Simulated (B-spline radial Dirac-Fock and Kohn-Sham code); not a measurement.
# Atomic astatine: differential elastic cross section for positrons at 785 eV

Method: relativistic (Dirac) partial waves in the static field of the Dirac-Fock atom, without polarisation or absorption potentials. Computed with a radial atomic solver.

```
θ (°)  dσ/dΩ (a₀²/sr)
    0             160
   10            25.8
   20            3.64
   30            1.22
   40           0.575
   50           0.325
   60           0.204
   70           0.139
   80           0.101
   90          0.0766
  100          0.0607
  110          0.0498
  120          0.0422
  130          0.0369
  140          0.0331
  150          0.0305
  160          0.0288
  170          0.0278
  180          0.0275
```

**Question.** What integrated cross sections go with this distribution?

**Answer.** The total elastic cross section is 11.7 a₀², the first transport cross section 1.16 a₀² and the second, weighted with (3/2) sin²θ, 2.15 a₀². The mean deflection is ⟨1 − cos θ⟩ = 0.0994, and 2.4 % of the collisions scatter beyond 90°.
